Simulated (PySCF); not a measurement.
## Relatives of 3-chlorophenol: ionisation energy (adiabatic, 0 K with zero-point energy, eV)

Level of theory: ωB97X-D3(BJ)/ma-def2-TZVP single points in PySCF, grid level 2; every species was optimised with PBE0-D3(BJ)/def2-SVP. The prefix ma- adds one diffuse s and one diffuse p function on all atoms but H. ωB97X-D3(BJ) is ωB97X-V with D3(BJ) in place of VV10. Zero-point energies come from unscaled PBE0-D3(BJ)/def2-SVP harmonic frequencies.

Starting point: 3-chlorophenol, `Oc1cccc(Cl)c1` (C6H5ClO), 8.55.

```jsonl
{"molecule": "2-fluorophenol, Oc1ccccc1F (C6H5FO)", "value": "8.47", "change": "-0.08"}
{"molecule": "3-fluorotoluene, Cc1cccc(F)c1 (C7H7F)", "value": "8.76", "change": "0.21"}
{"molecule": "2-fluorobenzonitrile, N#Cc1ccccc1F (C7H4FN)", "value": "9.63", "change": "1.09"}
{"molecule": "3-fluorobenzonitrile, N#Cc1cccc(F)c1 (C7H4FN)", "value": "9.66", "change": "1.11"}
```

Gas phase, one low conformer a species, no spin-orbit coupling; the best conformer of a species may have been missed, which can turn small differences round.

Problem. How does the value change on going from the starting point to hydroquinone, `Oc1ccc(O)cc1` (C6H6O2)?

Solution. It falls by 0.81 to 7.74.

Differences come from unrounded values, so a last digit can differ from that of the printed terms.

Time and hardware: 6 timed runs behind this (inputs of 13 to 15 atoms) took 23 to 38 min of wall time each (median 34 min), on one thread of various Arm Neoverse and Intel Xeon processors. The hosts were shared with other jobs.
